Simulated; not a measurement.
Values are calculated unless marked as measured or tabulated.
Pu+, configuration [Rn] 5f6 7s0.75 6d0.25 (fractional occupations, a model configuration). Code: a radial shooting solver on a logarithmic mesh with Libxc functionals. Model: scalar-relativistic Kohn-Sham, PBE, spin-polarised, spherical densities, finite nucleus; open shells are filled with parallel spins first (spin-orbit coupling, left out, can overturn this in heavy ions); Fermi nuclear charge, rms radius 5.8948 fm.

Local quantities along the radius. ELF = 1/(1 + alpha^2) is the electron localisation function; alpha = (tau - tau_W)/tau_unif compares the Pauli kinetic energy density with that of the uniform gas (summed over spins). tau is taken from the large components.

```
   r/bohr * ELF (the largest magnitude, 1, reaches the edge; | marks zero)
 0.001012 |                                                      *
 0.001382 |                                                      *
 0.001903 |                                                      *
 0.002621 |                                                      *
 0.003609 |                                                      *
 0.004931 |                                                      *
  0.00679 |                                                    *
 0.009351 |                                               *
  0.01288 |                               *
  0.01773 |                  *
  0.02423 |                       *
  0.03336 |                                      *
  0.04595 |                                      *
  0.06327 |                      *
  0.08644 |                       *
    0.119 |                                      *
   0.1639 |                        *
   0.2258 |                      *
   0.3109 |                                      *
   0.4247 |                       *
   0.5849 |                       *
   0.8055 |                                 *
    1.109 |                      *
    1.515 |                             *
    2.087 |                          *
    2.874 |          *
    3.958 |         *
    5.451 |          *
    7.446 | *
    10.25 *
```

On this mesh the ELF has minima near r = 0.018, 0.074, 0.19, 0.50, 1.1, 3.4 bohr, which separate the shells, and maxima near 0.039 (0.75), 0.12 (0.70), 0.31 (0.72), 0.81 (0.62), 1.8 (0.57), 4.6 (0.22).

The calculation behind this took 0.37 s of wall time on one thread (processor not recorded).
